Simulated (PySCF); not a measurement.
**Solvent effects on NMR parameters**

Mapped SMILES: `[F:1]/[CH:2]=[CH:3]\[C@H:4]1[CH2:5][CH2:6][CH2:7][C:8]1=[S:9]` (H(Xn): hydrogen on atom n). Ha(C5), Ha(C6), Ha(C7) are cis to C3 on the ring; Hb(C5), Hb(C6), Hb(C7) are trans to C3 on the ring.

GIAO PBE0/pcSseg-1 in PySCF on one PBE0-D3(BJ)/def2-SVP conformer, non-relativistic, equivalent nuclei averaged. Solvents enter as an IEF-PCM continuum (tetrahydrofuran with ε = 7.4, dimethylsulfoxide with ε = 46.8) around the gas-phase geometry. Shifts are referred to CFCl3, TMS, CS2 computed in the same medium.

In tetrahydrofuran, δ in ppm: F1 -119.2, C8 289.5, C2 157.5, C3 116.7, C4 64.7, C7 56.7, C5 35.9, C6 27.0, S9 717.2, H(C2) 6.82, H(C3) 5.91, Hb(C7) 3.33, H(C4) 3.22, Hb(C5) 2.89. Dipole moment 2.59 D.

Question: How does each δ change in the more polar medium?

Answer: 
| atoms | environment | Δδ, dimethylsulfoxide |
| --- | --- | --- |
| F1 | vinylic fluorine | -0.1 |
| C8 | thiocarbonyl carbon | +2.0 |
| C2 | alkene CH | +0.4 |
| C3 | alkene CH | +0.2 |
| C4 | allylic sp3 CH | +0.4 |
| C7 | sp3 CH2 in a ring | +0.6 |
| C5 | sp3 CH2 in a ring | +0.2 |
| C6 | sp3 CH2 in a ring | +0.1 |
| S9 | thione sulfur | -23.3 |
| H(C2) | hydrogen on an alkene CH | +0.04 |
| H(C3) | hydrogen on an alkene CH | -0.01 |
| Hb(C7) | hydrogen on an sp3 CH2 in a ring | +0.02 |
| H(C4) | hydrogen on an allylic sp3 CH | +0.05 |
| Hb(C5) | hydrogen on an sp3 CH2 in a ring | 0.00 |

Changes are relative to tetrahydrofuran. The dipole moment becomes 2.78 D in dimethylsulfoxide.

Question: Which nuclei move most (in ppm), and what does the model miss?

Answer: S9 (thione sulfur, -23.3 ppm) in dimethylsulfoxide. A continuum only polarises the solute; specific hydrogen bonds, the anisotropy of aromatic solvents and changes of geometry or conformer are outside it.

Of two timed runs behind this (PBE0/pcSseg-1 NMR shielding; inputs of 18 atoms), the shorter took 94 s of wall time and the longer 1.7 min, on one thread (processor not recorded).
